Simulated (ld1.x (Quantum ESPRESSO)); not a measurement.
## Reading a pseudo-wave (fermium (Fm))

Columns: radius, all-electron u(r) and pseudo u(r) of the 7s shell (level -12.68 eV) of fermium in the configuration [Xe] 4f14 5d10 5f12 6s2 6p6 6d0 7s0.5 7p0; BP86, scalar-relativistic, PAW scheme, ld1.x (Quantum ESPRESSO) 7.5.

```csv
r (bohr),all-electron,pseudo
0.220,-0.1405,-0.3767
0.440,0.1961,-0.6488
0.660,-0.0245,-0.7508
0.880,-0.2778,-0.6772
1.100,-0.2921,-0.4757
1.320,-0.1509,-0.2194
1.540,0.0430,0.0276
1.760,0.2306,0.2310
1.980,0.3862,0.3867
2.200,0.5019,0.5019
2.420,0.5795,0.5795
2.640,0.6238,0.6238
2.860,0.6410,0.6410
3.080,0.6374,0.6374
3.300,0.6184,0.6184
3.520,0.5884,0.5884
3.740,0.5512,0.5512
3.960,0.5096,0.5096
4.180,0.4661,0.4661
4.400,0.4222,0.4222
4.620,0.3792,0.3792
4.840,0.3382,0.3382
5.060,0.2996,0.2996
5.280,0.2640,0.2640
5.500,0.2314,0.2314
5.720,0.2020,0.2020
```

Task: How many radial nodes do the two functions have?

Result: The all-electron 7s function has n − l − 1 = 6 (the table is too coarse to show those close to the nucleus); the pseudo-wave has 1, since 1 lower shell of the same l stays in the valence.

Task: At about which radius was the pseudo-wave matched?

Result: 2.15 bohr, where the columns begin to agree (steps of 0.22 bohr).

Task: Is the pseudo-wave norm-conserving?

Result: No, it belongs to a PAW set: the norm inside the radius is not constrained, and the difference is carried by the augmentation charge.

Run time: the run behind this took 4.2 s of wall time on one thread (processor not recorded).
